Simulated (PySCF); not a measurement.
A geometry optimisation, step by step.

Compound: SnHEt3, C₆H₁₆Sn.
Bonds: Sn1–C3, Sn1–C10, Sn1–C17, C3–C4, C10–C11, C17–C18. Hydrogens: H2 on Sn1; H5, H6 on C3; H7, H8, H9 on C4; H12, H13 on C10; H14, H15, H16 on C11; H19, H20 on C17; H21, H22, H23 on C18.

Method: PBE0-D3(BJ)/def2-SVP geometry optimisation, gas phase, def2 core potentials past Kr in PySCF; density fitting, grid level 1; the optimiser is geomeTRIC in internal coordinates, started from a GFN2-xTB structure with every atom displaced at random (about 0.03 Å). The frame can shift and turn from step to step; on so coarse a grid that alone can change the energy by a few meV, and forces under 0.02 eV/Å are noise.

Step 0: E = -12301.3627 eV, largest atomic force 5.557 eV/Å
```
atom  x, y, z in Å  |  force x, y, z in eV/Å
Sn1     0.058   -0.082    0.311   -1.420   1.342  -0.659
H2     -0.015   -0.037    2.001    0.113  -0.082   0.532
C3      2.038    0.219   -0.380    2.467  -0.984   1.241
C4      3.117   -0.871    0.119   -5.531   0.328   0.430
H5      2.445    1.168   -0.021   -0.346   0.543   0.138
H6      2.097    0.284   -1.449   -0.225  -0.029  -1.078
H7      4.065   -0.694   -0.207    3.167   0.540  -1.240
H8      3.068   -0.913    1.199    0.310   0.106   0.700
H9      2.701   -1.828   -0.199    0.520  -0.546  -0.307
C10    -1.250    1.712   -0.298    1.613  -0.621  -2.111
C11    -0.758    3.043    0.209    0.478   0.530  -1.658
H12    -2.239    1.555    0.050   -1.434  -0.534   0.673
H13    -1.365    1.757   -1.445    0.342  -0.287   1.370
H14    -1.441    3.862   -0.125    0.322  -0.238   0.289
H15    -0.708    3.030    1.269    0.051   0.247   1.527
H16     0.266    3.300   -0.172   -0.556  -0.139   0.201
C17    -0.867   -1.900   -0.365   -0.381  -1.293   1.479
C18    -2.301   -2.164    0.180    0.964  -0.420  -2.972
H19    -0.215   -2.753   -0.021   -0.241   0.586  -0.485
H20    -0.948   -1.924   -1.433    0.396   0.023  -1.114
H21    -2.681   -3.150   -0.210    0.245   0.609   0.223
H22    -2.266   -2.239    1.222   -0.460   0.266   2.182
H23    -2.943   -1.386   -0.255   -0.395   0.054   0.638
```

Step 1: E = -12302.1424 eV, largest atomic force 1.061 eV/Å
```
atom  x, y, z in Å  |  force x, y, z in eV/Å
Sn1     0.003   -0.033    0.306    0.074  -0.217   0.309
H2     -0.063    0.000    2.047    0.122  -0.100  -0.131
C3      2.025    0.263   -0.372    0.842  -0.356   0.129
C4      3.018   -0.821    0.114   -0.985   0.390   0.045
H5      2.376    1.247   -0.015   -0.167   0.007   0.000
H6      2.060    0.317   -1.472   -0.214   0.010  -0.017
H7      4.030   -0.608   -0.249    0.188  -0.159   0.027
H8      3.014   -0.857    1.215    0.246   0.019   0.006
H9      2.692   -1.820   -0.218    0.219  -0.017  -0.134
C10    -1.195    1.605   -0.308   -0.362   0.452  -0.225
C11    -0.691    2.950    0.203   -0.087   0.031  -0.106
H12    -2.222    1.407    0.045    0.015   0.051   0.035
H13    -1.258    1.596   -1.409    0.049   0.040  -0.007
H14    -1.338    3.777   -0.135   -0.010   0.031   0.066
H15    -0.654    2.986    1.304   -0.027  -0.003  -0.009
H16     0.323    3.181   -0.159    0.025  -0.053  -0.009
C17    -0.875   -1.882   -0.382   -0.370  -0.222   0.316
C18    -2.299   -2.121    0.162    0.595  -0.183  -0.510
H19    -0.210   -2.700   -0.059    0.010  -0.008  -0.083
H20    -0.890   -1.892   -1.484    0.095   0.049  -0.011
H21    -2.676   -3.088   -0.209   -0.081  -0.026   0.060
H22    -2.318   -2.166    1.260   -0.091   0.159   0.044
H23    -2.994   -1.353   -0.207   -0.086   0.105   0.204
```

Step 2: E = -12302.2061 eV, largest atomic force 0.485 eV/Å
```
atom  x, y, z in Å  |  force x, y, z in eV/Å
Sn1     0.006   -0.041    0.321   -0.294   0.378  -0.080
H2     -0.025   -0.048    2.054    0.042  -0.032  -0.038
C3      2.045    0.232   -0.352    0.156   0.021  -0.123
C4      3.005   -0.856    0.115   -0.014   0.042   0.067
H5      2.380    1.221    0.008   -0.056  -0.034  -0.005
H6      2.046    0.295   -1.456   -0.097  -0.001   0.096
H7      4.033   -0.668   -0.252   -0.108  -0.100   0.091
H8      3.043   -0.909    1.217    0.082   0.013  -0.059
H9      2.698   -1.855   -0.236    0.053   0.026  -0.050
C10    -1.232    1.660   -0.322    0.002  -0.168   0.276
C11    -0.732    3.008    0.189    0.017  -0.121   0.135
H12    -2.263    1.466    0.030    0.152  -0.002  -0.018
H13    -1.282    1.652   -1.419    0.048  -0.037  -0.151
H14    -1.371    3.842   -0.143   -0.057   0.015  -0.019
H15    -0.701    3.044    1.293   -0.005  -0.012  -0.124
H16     0.285    3.228   -0.169    0.061   0.009  -0.010
C17    -0.856   -1.902   -0.380   -0.110   0.050  -0.020
C18    -2.265   -2.139    0.157    0.112  -0.064  -0.003
H19    -0.184   -2.719   -0.076    0.068  -0.045   0.018
H20    -0.853   -1.892   -1.485    0.018   0.035   0.078
H21    -2.667   -3.099   -0.206   -0.060  -0.061   0.021
H22    -2.287   -2.172    1.261   -0.009   0.036  -0.123
H23    -2.968   -1.358   -0.171   -0.002   0.052   0.042
```

Step 3: E = -12302.2210 eV, largest atomic force 0.094 eV/Å
```
atom  x, y, z in Å  |  force x, y, z in eV/Å
Sn1    -0.003   -0.025    0.325   -0.041   0.045  -0.015
H2     -0.018   -0.045    2.053    0.018  -0.014   0.039
C3      2.039    0.238   -0.349    0.005   0.030  -0.054
C4      2.992   -0.852    0.116    0.087  -0.033   0.009
H5      2.368    1.228    0.007    0.003  -0.006   0.008
H6      2.018    0.302   -1.451   -0.017  -0.019   0.027
H7      4.021   -0.684   -0.250   -0.054  -0.003   0.021
H8      3.048   -0.910    1.216   -0.011   0.015  -0.014
H9      2.686   -1.849   -0.240   -0.011   0.005  -0.011
C10    -1.226    1.649   -0.320   -0.051  -0.028   0.011
C11    -0.728    2.995    0.187    0.018   0.006   0.037
H12    -2.254    1.453    0.033    0.039   0.007  -0.024
H13    -1.268    1.631   -1.421    0.011  -0.014   0.005
H14    -1.370    3.827   -0.149   -0.002  -0.003  -0.006
H15    -0.701    3.033    1.289    0.004  -0.002  -0.032
H16     0.293    3.213   -0.168   -0.003   0.011   0.004
C17    -0.853   -1.892   -0.377    0.039   0.012  -0.037
C18    -2.258   -2.137    0.151   -0.056  -0.030   0.041
H19    -0.172   -2.705   -0.078    0.014   0.005   0.008
H20    -0.843   -1.870   -1.480    0.004   0.013   0.013
H21    -2.670   -3.096   -0.207   -0.002   0.004   0.008
H22    -2.282   -2.165    1.254    0.000  -0.008  -0.032
H23    -2.962   -1.349   -0.164    0.006   0.008  -0.005
```

Step 4: E = -12302.2223 eV, largest atomic force 0.042 eV/Å
```
atom  x, y, z in Å  |  force x, y, z in eV/Å
Sn1    -0.004   -0.019    0.333   -0.007   0.005   0.041
H2     -0.011   -0.045    2.064    0.011  -0.005  -0.010
C3      2.037    0.238   -0.349   -0.002   0.010  -0.013
C4      2.987   -0.857    0.115    0.025  -0.018  -0.001
H5      2.371    1.227    0.005    0.007  -0.002   0.001
H6      2.009    0.299   -1.450   -0.006  -0.009  -0.003
H7      4.015   -0.695   -0.253   -0.009   0.008   0.000
H8      3.044   -0.912    1.214   -0.010   0.000   0.002
H9      2.674   -1.852   -0.241   -0.006   0.002   0.001
C10    -1.226    1.650   -0.317   -0.008   0.008  -0.005
C11    -0.729    2.999    0.185   -0.002   0.008  -0.003
H12    -2.253    1.454    0.032   -0.005   0.005  -0.007
H13    -1.263    1.627   -1.419    0.008  -0.007   0.004
H14    -1.373    3.828   -0.156    0.002  -0.002  -0.001
H15    -0.705    3.041    1.286    0.001  -0.001   0.003
H16     0.292    3.219   -0.168   -0.004   0.000  -0.002
C17    -0.848   -1.886   -0.375    0.003  -0.007  -0.001
C18    -2.256   -2.142    0.150   -0.012  -0.004   0.000
H19    -0.163   -2.696   -0.077   -0.001   0.006   0.003
H20    -0.836   -1.859   -1.476    0.000   0.004  -0.004
H21    -2.664   -3.101   -0.213    0.006   0.004  -0.004
H22    -2.282   -2.176    1.251    0.005  -0.005   0.001
H23    -2.960   -1.354   -0.163    0.005  -0.001  -0.004
```

Step 5: E = -12302.2232 eV, largest atomic force 0.036 eV/Å
```
atom  x, y, z in Å  |  force x, y, z in eV/Å
Sn1    -0.005   -0.011    0.344    0.006  -0.011   0.034
H2     -0.001   -0.043    2.075    0.003   0.002  -0.011
C3      2.034    0.237   -0.349   -0.012  -0.005   0.010
C4      2.978   -0.865    0.113   -0.017   0.002  -0.006
H5      2.377    1.224    0.001    0.008   0.000  -0.007
H6      1.998    0.293   -1.449    0.004   0.001  -0.013
H7      4.005   -0.710   -0.259    0.018   0.007  -0.008
H8      3.038   -0.917    1.212   -0.004  -0.008   0.007
H9      2.656   -1.858   -0.241    0.000  -0.001   0.006
C10    -1.227    1.654   -0.312    0.018   0.015  -0.004
C11    -0.732    3.007    0.183   -0.010   0.003  -0.019
H12    -2.255    1.460    0.032   -0.022   0.000   0.002
H13    -1.258    1.623   -1.414    0.004  -0.001   0.001
H14    -1.376    3.832   -0.166    0.002   0.000   0.002
H15    -0.711    3.056    1.283   -0.001   0.001   0.015
H16     0.289    3.226   -0.169    0.000  -0.004  -0.003
C17    -0.842   -1.880   -0.370   -0.003  -0.002   0.007
C18    -2.249   -2.149    0.148    0.007   0.008  -0.013
H19    -0.151   -2.686   -0.074   -0.004   0.002   0.000
H20    -0.826   -1.845   -1.471    0.001  -0.003  -0.008
H21    -2.650   -3.107   -0.223    0.002   0.001  -0.006
H22    -2.279   -2.191    1.248    0.002  -0.003   0.014
H23    -2.957   -1.362   -0.162   -0.001  -0.005   0.000
```

Step 6: E = -12302.2236 eV, largest atomic force 0.023 eV/Å
```
atom  x, y, z in Å  |  force x, y, z in eV/Å
Sn1    -0.006   -0.006    0.355    0.005  -0.009   0.013
H2      0.006   -0.038    2.085   -0.002   0.005  -0.007
C3      2.031    0.235   -0.349   -0.013  -0.010   0.014
C4      2.972   -0.871    0.111   -0.020   0.010  -0.004
H5      2.382    1.221   -0.004    0.006   0.002  -0.008
H6      1.989    0.286   -1.450    0.005   0.003  -0.007
H7      3.997   -0.722   -0.265    0.017   0.002  -0.005
H8      3.035   -0.922    1.210    0.000  -0.006   0.004
H9      2.642   -1.863   -0.240    0.002  -0.003   0.003
C10    -1.227    1.658   -0.308    0.014   0.006   0.002
C11    -0.735    3.014    0.181   -0.005  -0.001  -0.012
H12    -2.257    1.466    0.033   -0.012  -0.002   0.001
H13    -1.253    1.620   -1.410    0.000   0.002  -0.001
H14    -1.379    3.837   -0.174    0.001   0.000   0.002
H15    -0.717    3.070    1.281    0.000   0.001   0.008
H16     0.286    3.232   -0.170    0.001  -0.002   0.000
C17    -0.837   -1.874   -0.365   -0.005   0.005   0.006
C18    -2.244   -2.154    0.146    0.011   0.005  -0.010
H19    -0.142   -2.679   -0.072   -0.003  -0.002  -0.001
H20    -0.817   -1.834   -1.467    0.002  -0.004  -0.004
H21    -2.637   -3.112   -0.233   -0.001   0.000  -0.003
H22    -2.277   -2.204    1.246    0.000  -0.001   0.008
H23    -2.955   -1.370   -0.162   -0.002  -0.002   0.002
```

Task: Summarise the path.

Result: The energy falls by 83.06 kJ/mol from step 0 to step 6; nine tenths of that is first reached at step 1. It falls at every step. The largest force goes from 5.557 to 0.023 eV/Å. Among the bonds Sn1–C10 changes most, from 2.302 to 2.168 Å; the atoms move by 0.093 Å rms after alignment.

Task: Follow the three bonds and two angles with the largest change from start to end.

Result: 
```csv
step,E above end (kJ/mol),largest force (eV/Å),Sn1–C10 (Å),C3–C4 (Å),C4–H7 (Å),H22–C18–H23 (°),H7–C4–H9 (°)
0,83.06,5.557,2.302,1.613,1.017,117.7,114.5
1,7.83,1.061,2.120,1.548,1.096,110.7,110.4
2,1.69,0.485,2.200,1.524,1.107,107.8,107.9
3,0.25,0.094,2.171,1.522,1.105,106.9,106.8
4,0.12,0.042,2.167,1.522,1.104,106.9,106.8
5,0.04,0.036,2.167,1.523,1.103,106.9,106.9
6,0.00,0.023,2.168,1.523,1.103,107.0,107.0
```

The cost below is that of the whole optimisation. On an Arm Neoverse V1 with one thread, shared host with 32 logical CPUs at a one-minute load of 19, this took 2.6 min and 0.81 GiB of memory at its peak.
